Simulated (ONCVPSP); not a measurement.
## How hard is this niobium ONCV potential?

niobium (Nb), optimised norm-conserving Vanderbilt (ONCV), made with ONCVPSP 4.0.1 (PBE, scalar-relativistic). Core [Kr], reference 4d4 5s1. Waves: 5s: rc 2.55 bohr, ncon 4, nbas 7, qcut 3.1 1/bohr, 2 projectors, debl 0.9 Ha; p scattering state at 0.12 Ha: rc 2.65 bohr, ncon 5, nbas 8, qcut 3.1 1/bohr, 2 projectors, debl 2.2 Ha; 4d: rc 2.50 bohr, ncon 3, nbas 7, qcut 5.3 1/bohr, 1 projector; f scattering state at 0.21 Ha: rc 2.60 bohr, ncon 4, nbas 9, qcut 4.6 1/bohr, 2 projectors, debl 3.2 Ha. Local part: polynomial inside 2.05 bohr (lpopt 5, dvloc0 0 Ha). Core correction: Teter function fitted to the true core (icmod 2), fcfact 0.5.

Task: For each optimised wave give the share of its norm inside rc, the residual kinetic energy above qcut (Ha) and the cutoffs (Ha) for errors of 10, 1, 0.1 and 0.01 mHa per electron.

Result:

```
         wave  norm inside rc  residual KE  10 mHa  1 mHa  0.1 mHa  0.01 mHa
           5s           0.187      2.6e-04     1.3    2.4     13.8      19.5
s projector 2           0.253      9.0e-05     3.0    3.9      4.9      22.8
p projector 1           0.228      1.7e-02     7.2   24.4     28.6      31.7
p projector 2           0.174      1.4e-01     8.6   30.6     36.8      40.5
           4d           0.690      1.0e-05     8.5   10.7     12.5      14.8
f projector 1           0.010      2.2e-06     0.9    3.3      6.7       9.0
f projector 2           0.238      8.2e-02    29.3   61.3     71.7      97.4
```

The occupied waves need 11 Ha and 14 Ha for 1 and 0.1 mHa. The cutoffs count occupied waves only; projector 2 of the f channel, the hardest unoccupied one, needs 61 Ha at the loose tolerance. Note: ghosts flagged at negative energy: s at -27.4 eV, p at -32.7 eV; GHOST(+) flagged for s at 212.5 eV. A true bound ghost makes a file unfit for plane-wave use. 2 of 4 tests not solved or not reliable.

Time and hardware: the ONCVPSP run behind this took 3.1 s of wall time on one thread (processor not recorded).
